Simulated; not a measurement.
All-electron atom: Hs2+ in [Rn] 5f14 6d5 7d1 (not the ground configuration). Method: Dirac Kohn-Sham, LDA (Slater exchange, Perdew-Wang correlation), spin-unpolarised, spherical densities, point nucleus; open shells fill j = l - 1/2 first; computed with a radial shooting solver on a logarithmic mesh with Libxc functionals.

Unscreened Slater integrals over Kohn-Sham orbitals (hartree). Large and small components are both included. Empty in this configuration: 7d5/2.

integral             value
F0(7d3/2,7d3/2)    0.18110
F2(7d3/2,7d3/2)   0.099685
F0(7d3/2,6d5/2)    0.22704
F2(7d3/2,6d5/2)   0.057421
G2(7d3/2,6d5/2)   0.016309
G4(7d3/2,6d5/2)   0.013774
F0(7d3/2,6d3/2)    0.22849
F2(7d3/2,6d3/2)   0.054487
G0(7d3/2,6d3/2)   0.012084
G2(7d3/2,6d3/2)   0.016057
F0(7d3/2,5f7/2)    0.24148
F2(7d3/2,5f7/2)   0.026038
G3(7d3/2,5f7/2)  0.0070488
G5(7d3/2,5f7/2)  0.0057455
F0(7d3/2,7d5/2)    0.17792
F2(7d3/2,7d5/2)   0.097727
G2(7d3/2,7d5/2)   0.097330
G4(7d3/2,7d5/2)   0.066713
F0(6d5/2,6d5/2)    0.47296
F2(6d5/2,6d5/2)    0.25310
F4(6d5/2,6d5/2)    0.16947
F0(6d5/2,6d3/2)    0.48639
F2(6d5/2,6d3/2)    0.25949
G2(6d5/2,6d3/2)    0.25836
G4(6d5/2,6d3/2)    0.17315
F0(6d5/2,5f7/2)    0.59101
F2(6d5/2,5f7/2)    0.17335
F4(6d5/2,5f7/2)   0.086009
G1(6d5/2,5f7/2)   0.064259
G3(6d5/2,5f7/2)   0.055662
G5(6d5/2,5f7/2)   0.044234
F0(6d5/2,7d5/2)    0.22052
F2(6d5/2,7d5/2)   0.054162
F4(6d5/2,7d5/2)   0.024676
G0(6d5/2,7d5/2)   0.012282
G2(6d5/2,7d5/2)   0.016379
G4(6d5/2,7d5/2)   0.013632
F0(6d3/2,6d3/2)    0.50134
F2(6d3/2,6d3/2)    0.26824
F0(6d3/2,5f7/2)    0.62222
F2(6d3/2,5f7/2)    0.19424
G3(6d3/2,5f7/2)   0.067410
G5(6d3/2,5f7/2)   0.053047
F0(6d3/2,7d5/2)    0.22193
F2(6d3/2,7d5/2)   0.051565
G2(6d3/2,7d5/2)   0.016624
G4(6d3/2,7d5/2)   0.013546
F0(5f7/2,5f7/2)     1.1109
F2(5f7/2,5f7/2)    0.56171
F4(5f7/2,5f7/2)    0.37227
F6(5f7/2,5f7/2)    0.27570
F0(5f7/2,7d5/2)    0.23436
F2(5f7/2,7d5/2)   0.024755
F4(5f7/2,7d5/2)   0.010353
G1(5f7/2,7d5/2)  0.0069484
G3(5f7/2,7d5/2)  0.0065290
G5(5f7/2,7d5/2)  0.0053502
F0(7d5/2,7d5/2)    0.17498
F2(7d5/2,7d5/2)   0.096283
F4(7d5/2,7d5/2)   0.066033

Time and hardware: the run behind this took 0.34 s on one thread (processor not recorded).
